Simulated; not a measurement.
Reading a saddle point

A first-order saddle point of GeH₂F₄, singlet, PBE0-D4/def2-TZVP, with one imaginary mode of 1194i cm⁻¹:

Ge1  (-0.198, 0.366, -0.051)
F2  (1.092, -0.535, 1.051)
F3  (-1.305, 0.443, -1.361)
F4  (-1.210, 0.683, 1.273)
F5  (0.905, 1.588, -0.460)
H6  (0.664, -1.255, 0.155)
H7  (0.053, -1.290, -0.607)
(Å)

Computed with an electronic-structure code (basis: def2-TZVPP and def2-QZVPP); correlated methods freeze the cores. Filled d shells of the heavier atoms are correlated. The def2 sets are not built for correlating such inner shells, so the correlated values are less sure here. Extrapolation: Hartree–Fock as exp(−7.88 √X), correlation as X^−2.97.

**Question.** Which contacts change along the imaginary mode, and what lies on either side? (Judge from chemistry; the calculation decides.)

**Answer.** The calculation gives: The step is GeF₄ ([F][Ge]([F])([F])[F]) + H₂ → GeHF₃ ([F][GeH]([F])[F]) + HF, with the molecules in contact on both sides. Shortening one way: Ge1–H7, F2–H6; lengthening the same way: Ge1–F2, H6–H7.
```csv
pair,one side (Å),saddle (Å),other side (Å)
Ge1–H7,3.84,1.76,1.51
F2–H6,3.01,1.23,0.93
Ge1–F2,1.69,1.92,3.06
H6–H7,0.75,0.98,3.07
```

**Question.** Which side is lower, and how far does the saddle lie above each? (Judge from chemistry; the value comes from the calculation.)

**Answer.** The calculation gives: The side with Ge1–F2, H6–H7 short is lower by 3.6 kJ/mol; the saddle lies 194.9 kJ/mol above it and 191.3 kJ/mol above the other (CCSD(T) at an estimated basis limit (MP2 extrapolated from triple and quadruple zeta, plus CCSD(T) − MP2 in triple zeta); electronic energies).

T1 diagnostic: at most 0.014.

Labels in which every atom is bracketed show which atoms are joined, not bond orders.

For scale, one of the runs: CCSD(T)/def2-TZVPP, 200 basis functions, launched by `dft run in.yaml --threads 4 --pin off --events-out ev --progress --plain --max-ram 9574MiB`. The run took 2.7 min on 4 CPU threads of an Intel Xeon (shared host), with 2.9 GiB of host memory at its peak.
